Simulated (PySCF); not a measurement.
Dy(IV) with different ligands

Computed with PySCF 2.14.0, PBE0, def2-SVP on the ligands, density fitting, scalar-relativistic core potentials, no spin-orbit coupling, vacuum. The metal has lcecp-2-SVP with ECP54. Each complex is relaxed within the symmetry of a template of the same shape. Distances are means of the shortest metal–ligand contacts, charges and spins Mulliken's; removal energies are rigid, with the ligand's formal charge and no counterpoise, so too large; for an anion taken off a cation in vacuum most of it is the attraction of opposite charges, and multiply charged cations can part far more cheaply with an electron moved from ligand to metal. lcecp potentials hold a fixed number of 4f electrons in the core, out of states, spins and gaps.

```json
{"complex": "[DyF2]2+", "point group": "C2v", "M–first ligand (Å)": "1.832", "charge on M (e)": "2.25", "removal of one first-named ligand (eV)": "27.03", "strongest infrared band, degenerate modes summed (cm⁻¹)": "794", "unstable modes (below −25 cm⁻¹)": "0"}
{"complex": "[Dy(BH4)2]2+", "point group": "C2", "M–first ligand (Å)": "1.991", "charge on M (e)": "0.59", "removal of one first-named ligand (eV)": "22.74", "strongest infrared band, degenerate modes summed (cm⁻¹)": "2020", "unstable modes (below −25 cm⁻¹)": "0"}
{"complex": "[Dy(NH2)2]2+", "point group": "C2v", "M–first ligand (Å)": "1.956", "charge on M (e)": "1.62", "removal of one first-named ligand (eV)": "26.99", "strongest infrared band, degenerate modes summed (cm⁻¹)": "3386", "unstable modes (below −25 cm⁻¹)": "0"}
{"complex": "[Dy(OCH3)2]2+", "point group": "C2", "M–first ligand (Å)": "1.853", "charge on M (e)": "1.81", "removal of one first-named ligand (eV)": "25.84", "strongest infrared band, degenerate modes summed (cm⁻¹)": "–", "unstable modes (below −25 cm⁻¹)": "2 (soft)"}
{"complex": "[DyI2]2+", "point group": "C2v", "M–first ligand (Å)": "2.605", "charge on M (e)": "1.03", "removal of one first-named ligand (eV)": "20.67", "strongest infrared band, degenerate modes summed (cm⁻¹)": "256", "unstable modes (below −25 cm⁻¹)": "0"}
{"complex": "[Dy(CH3)2]2+", "point group": "C2", "M–first ligand (Å)": "2.106", "charge on M (e)": "1.47", "removal of one first-named ligand (eV)": "25.13", "strongest infrared band, degenerate modes summed (cm⁻¹)": "–", "unstable modes (below −25 cm⁻¹)": "1 (soft)"}
```

(1) A further member has point group C2v, M–first ligand (Å) 2.350, charge on M (e) 1.30, removal of one first-named ligand (eV) 23.29, strongest infrared band, degenerate modes summed (cm⁻¹) 2562, unstable modes (below −25 cm⁻¹) 0. Which complex is it?

Members with unstable modes aren't minima as they stand: saddle points kept by symmetry or, where the modes are soft, flat surfaces and noise. Moved off a saddle point of the template and relaxed again: [Dy(NH2)2]2+, [Dy(OCH3)2]2+, [Dy(CH3)2]2+. One start shape was tried for each, so a minimum needn't be the lowest isomer. Oxidation states forced by the potential, rare, strongly oxidising or of another configuration in reality: [DyF2]2+, [Dy(SH)2]2+, [Dy(BH4)2]2+, [Dy(NH2)2]2+, [Dy(OCH3)2]2+, [DyI2]2+, [Dy(CH3)2]2+.

## Answers

(1) [Dy(SH)2]2+. Other answers can fit too; this one was computed.

Run times: 28 timed runs behind this (inputs of 3 to 11 atoms) took 0.2 s to 2.6 min of wall time each (median 10 s), on 2 threads of various AMD EPYC and Arm Neoverse processors. The hosts were shared with other jobs.
